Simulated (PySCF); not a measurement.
A GIAO shielding run with PySCF (density fitting, non-relativistic, gas phase) on SMILES CCC[SiH2][SiH2]O, C3H12OSi2:

```
$ OMP_NUM_THREADS=1 python probes_run.py task.json out

{"job": {"kind": "nmr", "xc": "PBE0", "basis": "pcSseg-1"}, "charge": 0, "multiplicity": 1}
C     -1.641345    -1.171286    -0.607969
C     -2.000378     0.298023    -0.434917
C     -0.906670     1.093546     0.271135
Si     0.775123     1.100945    -0.629360
Si     2.131538    -0.660051    -0.002189
O      3.638457    -0.442430    -0.589774
H     -2.488863    -1.726207    -1.005505
H     -1.359288    -1.610252     0.347028
H     -0.806231    -1.283539    -1.295658
H     -2.929908     0.372272     0.138043
H     -2.188154     0.740376    -1.415852
H     -1.252121     2.122576     0.383991
H     -0.782362     0.700654     1.283096
H      1.395348     2.410856    -0.350350
H      0.498961     1.154450    -2.081613
H      2.438731    -0.753806     1.423360
H      1.651871    -1.978014    -0.453453
H      3.816530    -0.361793    -1.521187
```

Hardware: 1 thread of an Arm Neoverse N1, shared host. The job also computes population analyses, field gradients.

**Question.** How large is the calculation?

**Answer.** 66 electrons, 176 basis functions and 960 auxiliary functions.

**Question.** How long does it take, and how much memory does it need?

**Answer.** 47 s of wall time, with 13 SCF cycles and 4 response iterations; peak memory 0.81 GiB. Times on a shared host scatter by some tens of per cent.
